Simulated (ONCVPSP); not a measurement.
# Pseudopotential generation for caesium: ONCV, PBE, fully relativistic.

ONCVPSP 4.0.1 was run on this input:

```
# ATOM AND REFERENCE CONFIGURATION
# atsym  z   nc   nv     iexc    psfile
  Cs 55.00    9    3        4      upf
#
#   n    l    f
    1    0    2.00
    2    0    2.00
    2    1    6.00
    3    0    2.00
    3    1    6.00
    3    2   10.00
    4    0    2.00
    4    1    6.00
    4    2   10.00
    5    0    2.00
    5    1    6.00
    6    0    1.00
#
# PSEUDOPOTENTIAL AND OPTIMIZATION
# lmax
    2
#
#   l,   rc,      ep,       ncon, nbas, qcut
    0    3.00    0.00    3    6    4.90
    1    1.95    0.00    4    7    4.60
    2    2.35    0.05    4    8    3.90
#
# LOCAL POTENTIAL
# lloc, lpopt,  rc(5),   dvloc0
    4    5    1.70   -1.00
#
# VANDERBILT-KLEINMAN-BYLANDER PROJECTORs
# l, nproj, debl
    0    3    0.50
    1    2    2.10
    2    1    0.30
#
# MODEL CORE CHARGE
# icmod, fcfact, rcfact
    3    3.25    1.65
#
# LOG DERIVATIVE ANALYSIS
# epsh1, epsh2, depsh
   -2.00    5.00    0.02
#
# OUTPUT GRID
# rlmax, drl
    6.00    0.01
#
# TEST CONFIGURATIONS
# ncnf
    4
# nvcnf
#   n    l    f
    3
    5    0    2.00
    5    1    6.00
    6    0    0.00
#
    3
    5    0    2.00
    5    1    6.00
    6    0    0.50
#
    4
    5    0    2.00
    5    1    6.00
    6    0    0.00
    6    1    1.00
#
    3
    5    0    1.00
    5    1    6.00
    6    0    1.00
#
```

Command:

```bash
oncvpspr.x < Cs.dat > Cs.out
```

The program printed (shortened: citation, most of the input echo, consistency checks and plot data are left out):

```
ONCVPSP  (Optimized Norm-Conservinng Vanderbilt PSeudopotential)
relativistic version 4.0.1

#   n    l    f        energy (Ha)
    1    0    2.00    -1.3145918D+03
    2    0    2.00    -2.0612850D+02
    2    1    6.00    -1.8096400D+02    -1.9390988D+02
    3    0    2.00    -4.2853606D+01
    3    1    6.00    -3.5270969D+01    -3.7751897D+01
    3    2   10.00    -2.5784655D+01    -2.6311318D+01
    4    0    2.00    -8.0864546D+00
    4    1    6.00    -5.7500419D+00    -6.2560203D+00
    4    2   10.00    -2.6911680D+00    -2.7751211D+00
    5    0    2.00    -9.8111269D-01
    5    1    6.00    -4.7820141D-01    -5.3807131D-01
    6    0    1.00    -7.6663052D-02

Reference configufation results
  iterations    27
  all-electron total energy (Ha)   -7.79027573D+03

Begin loop to  construct optimized pseudo wave functions
and semi-local pseudopoentials for all angular momenta

   Wellstate for l =  0  n =  7 kap= -1
     eigenvalue =   0.4233
     asymptotic potential =   0.9233
     half-point radius =  7.1873

Calculating optimized projector #   1

 for l=   0

    Fraction of norm inside rc  0.968098
    Optimizing pswf for qcut=   4.90 a_B^-1,  ecut=  12.02 Ha
    Residual kinetic energy error=  5.38D-08 Ha

    Energy error per electron        Cutoff
         Ha          eV             Ha
         0.01000     0.27211        3.71
         0.00100     0.02721        6.10
         0.00010     0.00272        7.62
         0.00001     0.00027        8.78

Calculating optimized projector #   2

 for l=   0

    Fraction of norm inside rc  0.060469
    Optimizing pswf for qcut=   4.90 a_B^-1,  ecut=  12.02 Ha
    Residual kinetic energy error=  3.11D-09 Ha

    Energy error per electron        Cutoff
         Ha          eV             Ha
         0.01000     0.27211        1.28
         0.00100     0.02721        4.97
         0.00010     0.00272        7.07
         0.00001     0.00027        8.58

Calculating optimized projector #   3

 for l=   0

    Fraction of norm inside rc  0.165733
    Optimizing pswf for qcut=   4.90 a_B^-1,  ecut=  12.02 Ha
    Residual kinetic energy error=  4.26D-08 Ha

    Energy error per electron        Cutoff
         Ha          eV             Ha
         0.01000     0.27211        3.76
         0.00100     0.02721        6.55
         0.00010     0.00272        8.37
         0.00001     0.00027        9.78

   Wellstate for l =  1  n =  7 kap= -2
     eigenvalue =   1.6218
     asymptotic potential =   2.1218
     half-point radius =  4.3636

Calculating optimized projector #   1

 for l=   1

    Fraction of norm inside rc  0.462278
    Optimizing pswf for qcut=   4.59 a_B^-1,  ecut=  10.56 Ha
    Residual kinetic energy error=  7.47D-04 Ha

    Energy error per electron        Cutoff
         Ha          eV             Ha
         0.01000     0.27211        6.56
         0.00100     0.02721       10.12
         0.00010     0.00272       29.87
         0.00001     0.00027       37.91

Calculating optimized projector #   2

 for l=   1

    Fraction of norm inside rc  0.098646
    Optimizing pswf for qcut=   4.59 a_B^-1,  ecut=  10.56 Ha
    Residual kinetic energy error=  1.60D-03 Ha

    Energy error per electron        Cutoff
         Ha          eV             Ha
         0.01000     0.27211        7.68
         0.00100     0.02721       11.34
         0.00010     0.00272       23.02
         0.00001     0.00027       47.38

   Wellstate for l =  1  n =  7 kap=  1
     eigenvalue =   1.5619

Calculating optimized projector #   1

 for l=   1

    Fraction of norm inside rc  0.515778
    Optimizing pswf for qcut=   4.59 a_B^-1,  ecut=  10.56 Ha
    Residual kinetic energy error=  1.00D-03 Ha

    Energy error per electron        Cutoff
         Ha          eV             Ha
         0.01000     0.27211        6.61
         0.00100     0.02721       10.78
         0.00010     0.00272       32.57
         0.00001     0.00027       39.37

Calculating optimized projector #   2

 for l=   1

    Fraction of norm inside rc  0.097651
    Optimizing pswf for qcut=   4.59 a_B^-1,  ecut=  10.56 Ha
    Residual kinetic energy error=  2.13D-03 Ha

    Energy error per electron        Cutoff
         Ha          eV             Ha
         0.01000     0.27211        7.83
         0.00100     0.02721       11.82
         0.00010     0.00272       23.95
         0.00001     0.00027       39.01

   Wellstate for l =  2  n =  5 kap= -3
     eigenvalue =   0.0500
     asymptotic potential =   0.5500
     half-point radius =  6.2917

Calculating optimized projector #   1

 for l=   2

    Fraction of norm inside rc  0.243124
    Optimizing pswf for qcut=   3.91 a_B^-1,  ecut=   7.63 Ha
    Residual kinetic energy error=  4.57D-06 Ha

    Energy error per electron        Cutoff
         Ha          eV             Ha
         0.01000     0.27211        2.85
         0.00100     0.02721        4.15
         0.00010     0.00272        5.18
         0.00001     0.00027        6.34

   Wellstate for l =  2  n =  5 kap=  2
     eigenvalue =   0.0500

Calculating optimized projector #   1

 for l=   2

    Fraction of norm inside rc  0.252744
    Optimizing pswf for qcut=   3.91 a_B^-1,  ecut=   7.63 Ha
    Residual kinetic energy error=  4.96D-06 Ha

    Energy error per electron        Cutoff
         Ha          eV             Ha
         0.01000     0.27211        2.96
         0.00100     0.02721        4.29
         0.00010     0.00272        5.32
         0.00001     0.00027        6.86

Construct Vanderbilt / Kleinmman-Bylander projectors

B matrix Hermiticity error, ll=  0  kap= -1
   1   2    3.7572D-05
   1   3   -8.8992D-05
   2   3    9.8532D-06

  Orthonormal projector coefficients  7.1654E+00  1.5104E+00  1.3207E-01

B matrix Hermiticity error, ll=  1  kap= -2
   1   2   -1.6260D-04

  Orthonormal projector coefficients  5.8816E+00  8.4280E-01

B matrix Hermiticity error, ll=  1  kap=  1
   1   2   -1.7445D-04

  Orthonormal projector coefficients  5.9988E+00  1.0051E+00

 Orthonormal scalar projector coefficients, l =  1
  5.9054E+00  8.9769E-01  1.4335E-02  1.9966E-04

 Orthonormal spin-orbit projector coefficients, l =  1
 -5.3924E-01  2.8443E-01  7.3850E-02 -5.3580E-03

 Orthonormal scalar projector coefficients, l =  2
  1.7603E+00  1.3712E-04

 Orthonormal spin-orbit projector coefficients, l =  2
 -1.5994E-02  1.0062E-02

Model core correction analysis
  based on d2Exc/dn_idn_j

d2excae - all-electron derivatives

   -1.996147D-02   -1.640040D-02   -1.168881D-03
   -1.640047D-02   -1.612483D-02   -2.253804D-03
   -1.168346D-03   -2.251563D-03   -2.747299D-02

d2excps - pseudofunction derivatives with no core correction

   -3.477393D-02   -2.332568D-02   -2.191567D-03
   -2.332612D-02   -2.311566D-02   -2.894600D-03
   -2.191225D-03   -2.890698D-03   -3.031753D-02

rms 2nd derivative error    6.456760E-03

rmatch, rhocmatch    1.3446    2.1493

Teter function model core charge with specified parameters

d2excps - pseudofunction derivatives with core correction

   -2.025928D-02   -1.678771D-02   -1.367885D-03
   -1.678755D-02   -1.833402D-02   -2.572327D-03
   -1.366725D-03   -2.568432D-03   -3.017444D-02

rms 2nd derivative error    1.194790E-03

Pseudoatom total energy  -20.610543

Diagnostic tests using Vanderbilt-Kleinman-Bylander pseudopotentials
  relativistic with J = L +/- 1/2 projectors

   l  kap   rcore       rmatch      e in        delta e    norm test   slope test

   0  -1   3.0152015   3.1067496  -0.9811127   0.0000002   1.0000810   1.0000755
   0  -1   3.0152015   3.1067496  -0.0766631   0.0000005   1.0000148   1.0000072
   0  -1   3.0152015   3.1067496   0.4233370   0.0000063   1.0000902   1.0000902

   1  -2   1.9600256   2.0195362  -0.4782014  -0.0000047   1.0000495   1.0000797
   1   1   1.9600256   2.0195362  -0.5380713   0.0000011   1.0000561   1.0000554
   1  -2   1.9600256   2.0195362   1.6217986   0.0000023   1.0003047   1.0003047
   1   1   1.9600256   2.0195362   1.5951189   0.0000051   1.0003045   1.0003045

   2  -3   2.3593867   2.4310228   0.0500000   0.0000021   1.0000008   1.0000008
   2   2   2.3593867   2.4310228   0.0456574   0.0000036   1.0000019   1.0000019

Diagnostic tests using Vanderbilt-Kleinman-Bylander pseudopotentials
  relativistic with scalar and spin-orbit non-local projectors

   l  kap   rcore       rmatch      e in        delta e    norm test   slope test

   0  -1   3.0152015   3.1067496  -0.9811127   0.0000002   1.0000810   1.0000755
   0  -1   3.0152015   3.1067496  -0.0766631   0.0000005   1.0000148   1.0000072
   0  -1   3.0152015   3.1067496   0.4233370   0.0000063   1.0000902   1.0000902

   1  -2   1.9600256   2.0195362  -0.4782014  -0.0000100   1.0000482   1.0000430
   1   1   1.9600256   2.0195362  -0.5380713  -0.0000048   1.0000554   1.0000292
   1  -2   1.9600256   2.0195362   1.6217986  -0.0000047   1.0003024   1.0003024
   1   1   1.9600256   2.0195362   1.5951189  -0.0000005   1.0003021   1.0003021

   2  -3   2.3593867   2.4310228   0.0500000  -0.0000540   1.0000040   1.0000040
   2   2   2.3593867   2.4310228   0.0456574  -0.0000526   1.0000049   1.0000049

Ghost test for J = L + 1/2

 Testing for bound ghosts
   n   l    E NL Schr. Eq   E Basis Diag.   E Cutoff

   1   0       -0.981113       -0.981100     20.99
   2   0       -0.076663       -0.059732     20.99

   2   1       -0.478206       -0.476802     57.67

   3   2       -0.013611        0.026750     46.05

 Testing for highly-localized positive-energy ghosts
       l    <radius>/rc     E Basis Diag.   E Cutoff

       0        0.184457        2.554005     20.99  WARNING - GHOST(+)

       1        0.828188        5.232673     57.67  WARNING - GHOST(+)

Ghost test for J = L - 1/2

 Testing for bound ghosts
   n   l    E NL Schr. Eq   E Basis Diag.   E Cutoff

   1   0       -0.981113       -0.981100     20.99
   2   0       -0.076663       -0.059732     20.99

   2   1       -0.538070       -0.537197     57.67

   3   2       -0.014952        0.023060     46.05

 Testing for highly-localized positive-energy ghosts
       l    <radius>/rc     E Basis Diag.   E Cutoff

       0        0.184457        2.554005     20.99  WARNING - GHOST(+)

Test configuration 0

   n   l kap    f        eae           eps        diff
   1   0  -1  2.0000-1314.59176025
   2   0  -1  2.0000 -206.12850442
   2   1  -2  4.0000 -180.96400131
   2   1   1  2.0000 -193.90987737
   3   0  -1  2.0000  -42.85360588
   3   1  -2  4.0000  -35.27096889
   3   1   1  2.0000  -37.75189665
   3   2  -3  6.0000  -25.78465512
   3   2   2  4.0000  -26.31131762
   4   0  -1  2.0000   -8.08645460
   4   1  -2  4.0000   -5.75004193
   4   1   1  2.0000   -6.25602029
   4   2  -3  6.0000   -2.69116805
   4   2   2  4.0000   -2.77512107
   5   0  -1  2.0000   -0.98111269   -0.98111252    1.63E-07
   5   1  -2  4.0000   -0.47820141   -0.47820606   -4.65E-06
   5   1   1  2.0000   -0.53807131   -0.53807019    1.12E-06
   6   0  -1  1.0000   -0.07666305   -0.07666258    4.71E-07

    Total energies and differences
      AE_ref= -7.79027573E+03  AE_tst= -7.79027573E+03  dif=  0.00E+00
      PS_ref= -2.06105427E+01  PS_tst= -2.06105427E+01  dif= -7.11E-15
      PSP excitation error=  7.11E-15

Test configuration 1

   n   l kap    f        eae           eps        diff
   1   0  -1  2.0000-1314.78477428
   2   0  -1  2.0000 -206.32139586
   2   1  -2  4.0000 -181.15687870
   2   1   1  2.0000 -194.10275517
   3   0  -1  2.0000  -43.04647380
   3   1  -2  4.0000  -35.46383239
   3   1   1  2.0000  -37.94476582
   3   2  -3  6.0000  -25.97752733
   3   2   2  4.0000  -26.50419096
   4   0  -1  2.0000   -8.27908948
   4   1  -2  4.0000   -5.94261685
   4   1   1  2.0000   -6.44862262
   4   2  -3  6.0000   -2.88362090
   4   2   2  4.0000   -2.96758558
   5   0  -1  2.0000   -1.17234943   -1.17285314   -5.04E-04
   5   1  -2  4.0000   -0.66721613   -0.66734014   -1.24E-04
   5   1   1  2.0000   -0.72776907   -0.72792118   -1.52E-04
   6   0  -1  0.0000   -0.20716771   -0.20716771    0.00E+00

    Total energies and differences
      AE_ref= -7.79027573E+03  AE_tst= -7.79013378E+03  dif=  1.42E-01
      PS_ref= -2.06105427E+01  PS_tst= -2.04685243E+01  dif=  1.42E-01
      PSP excitation error= -6.22E-05

Test configuration 2

   n   l kap    f        eae           eps        diff
   1   0  -1  2.0000-1314.68159598
   2   0  -1  2.0000 -206.21829244
   2   1  -2  4.0000 -181.05378464
   2   1   1  2.0000 -193.99966104
   3   0  -1  2.0000  -42.94338346
   3   1  -2  4.0000  -35.36074489
   3   1   1  2.0000  -37.84167480
   3   2  -3  6.0000  -25.87443432
   3   2   2  4.0000  -26.40109726
   4   0  -1  2.0000   -8.17614450
   4   1  -2  4.0000   -5.83970965
   4   1   1  2.0000   -6.34569818
   4   2  -3  6.0000   -2.78078977
   4   2   2  4.0000   -2.86474720
   5   0  -1  2.0000   -1.07029794   -1.07045575   -1.58E-04
   5   1  -2  4.0000   -0.56662662   -0.56664668   -2.01E-05
   5   1   1  2.0000   -0.62673514   -0.62676189   -2.68E-05
   6   0  -1  0.5000   -0.14084986   -0.14089470   -4.48E-05

    Total energies and differences
      AE_ref= -7.79027573E+03  AE_tst= -7.79022169E+03  dif=  5.40E-02
      PS_ref= -2.06105427E+01  PS_tst= -2.05564937E+01  dif=  5.40E-02
      PSP excitation error= -8.25E-06

Test configuration 3

   n   l kap    f        eae           eps        diff
   1   0  -1  2.0000-1314.63839529
   2   0  -1  2.0000 -206.17514168
   2   1  -2  4.0000 -181.01061223
   2   1   1  2.0000 -193.95648222
   3   0  -1  2.0000  -42.90030506
   3   1  -2  4.0000  -35.31766391
   3   1   1  2.0000  -37.79859232
   3   2  -3  6.0000  -25.83135318
   3   2   2  4.0000  -26.35801528
   4   0  -1  2.0000   -8.13308676
   4   1  -2  4.0000   -5.79663925
   4   1   1  2.0000   -6.30263234
   4   2  -3  6.0000   -2.73770066
   4   2   2  4.0000   -2.82165928
   5   0  -1  2.0000   -1.02729477   -1.02766861   -3.74E-04
   5   1  -2  4.0000   -0.52306234   -0.52311692   -5.46E-05
   5   1   1  2.0000   -0.58334629   -0.58342629   -8.00E-05
   6   0  -1  0.0000   -0.09909231   -0.20716771   -1.08E-01
   6   1  -2  0.6667   -0.04674660   -0.04674975   -3.15E-06
   6   1   1  0.3333   -0.04940693   -0.04941653   -9.60E-06

    Total energies and differences
      AE_ref= -7.79027573E+03  AE_tst= -7.79022545E+03  dif=  5.03E-02
      PS_ref= -2.06105427E+01  PS_tst= -2.05602208E+01  dif=  5.03E-02
      PSP excitation error= -3.92E-05

Test configuration 4

   n   l kap    f        eae           eps        diff
   1   0  -1  2.0000-1315.03360921
   2   0  -1  2.0000 -206.56653784
   2   1  -2  4.0000 -181.40203720
   2   1   1  2.0000 -194.34802227
   3   0  -1  2.0000  -43.29043328
   3   1  -2  4.0000  -35.70773778
   3   1   1  2.0000  -38.18879794
   3   2  -3  6.0000  -26.22155213
   3   2   2  4.0000  -26.74824569
   4   0  -1  2.0000   -8.51794222
   4   1  -2  4.0000   -6.18036911
   4   1   1  2.0000   -6.68690165
   4   2  -3  6.0000   -3.11825343
   4   2   2  4.0000   -3.20253856
   5   0  -1  1.0000   -1.35389008   -1.36762817   -1.37E-02
   5   1  -2  4.0000   -0.82414560   -0.82753904   -3.39E-03
   5   1   1  2.0000   -0.89088866   -0.89520275   -4.31E-03
   6   0  -1  1.0000   -0.27249420   -0.27324636   -7.52E-04

    Total energies and differences
      AE_ref= -7.79027573E+03  AE_tst= -7.78911250E+03  dif=  1.16E+00
      PS_ref= -2.06105427E+01  PS_tst= -1.94409677E+01  dif=  1.17E+00
      PSP excitation error= -6.34E-03
```

The run took about 4.8 s on one core of a shared server CPU.
